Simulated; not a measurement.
Cm59+, 37 electrons, occupied as [Kr] 4d1. Method: scalar-relativistic Kohn-Sham, PBE, spin-polarised, spherical densities, finite nucleus; open shells are filled with parallel spins first (spin-orbit coupling, left out, can overturn this in heavy ions); Fermi nuclear charge, rms radius 5.8153 fm; computed with a radial shooting solver on a logarithmic mesh with Libxc functionals.

Normalised radial functions P(r) = r R(r), r in bohr:

```
   r/bohr * 4p down, o 4d down (the largest magnitude, 2.23, reaches the edge; | marks zero, & curves that meet)
0.0007413                             &
0.0009424                             &
 0.001198                             &
 0.001511                             &
 0.001921                             o*
 0.002442                             o*
 0.003079                             o*
 0.003914                             o *
 0.004976                             o *
 0.006275                             o  *
 0.007978                             o   *
  0.01014                             o     *
  0.01279                             |o     *
  0.01626                             |o       *
  0.02067                             | o        *
  0.02607                             |   o       *
  0.03314                             |     o     *
  0.04212                             |       *o
  0.05312                             | *          o
  0.06753                       *     |               o
  0.08517               *             |                o
   0.1083            *                |            o
   0.1376                  *          |   o
   0.1736                    o        |   *
   0.2207        o                    |                   *
   0.2805   o                         |                          *
   0.3538       o                     |                     *
   0.4497                 o           |           *
   0.5717                         o   |   *
    0.721                            o|*
   0.9166                             &
```

4p down: eigenvalue -4064.3 eV, 2 radial nodes at r = 0.0567, 0.165 bohr, <r> = 0.288 bohr, 90 % of the charge inside 0.411 bohr. 4d down (empty): eigenvalue -3679.3 eV, 1 radial node at r = 0.149 bohr, <r> = 0.285 bohr, 90 % of the charge inside 0.414 bohr.

Timing: the run behind this took 0.17 s of wall time on one thread (processor not recorded).
